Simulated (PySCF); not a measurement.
Stepwise substitution at one centre (Ge Cl-OCH3). All species are isolated molecules in the gas phase. One relaxed conformer stands for each flexible species; it need not be the lowest. Strings in code marks are SMILES.

Level of theory: M06-2X/def2-TZVP // PBE0-D3(BJ)/def2-SVP run with PySCF 2.14.0. Excitations are Tamm–Dancoff values on a coarser integration grid. The basis has no diffuse functions, so Rydberg states are missing or too high.

```
species                                                                                                 S1 oscillator strength  S1 excitation (TDA) (eV)
------------------------------------------------------------------------------------------------------  ----------------------  ------------------------
0 of 4 Cl replaced by OCH3 (`[Cl][Ge]([Cl])([Cl])[Cl]`)                                                                  0.000                      6.59
1 of 4 Cl replaced by OCH3 (`C[O][Ge]([Cl])([Cl])[Cl]`)                                                             (withheld)                      6.79
2 of 4 Cl replaced by OCH3 (`C[O][Ge]([Cl])([Cl])[O]C` (C–O–Ge–Cl torsion 58°, Cl–Ge–O–C torsion 58°))                   0.003                      7.07
3 of 4 Cl replaced by OCH3 (`C[O][Ge]([O]C)([Cl])[O]C`)                                                             (withheld)                      7.41
```

### Question
Complete the blanks.

### Answer

- 1 of 4 Cl replaced by OCH3 (`C[O][Ge]([Cl])([Cl])[Cl]`), S1 oscillator strength: 0.001
- 3 of 4 Cl replaced by OCH3 (`C[O][Ge]([O]C)([Cl])[O]C`), S1 oscillator strength: 0.005
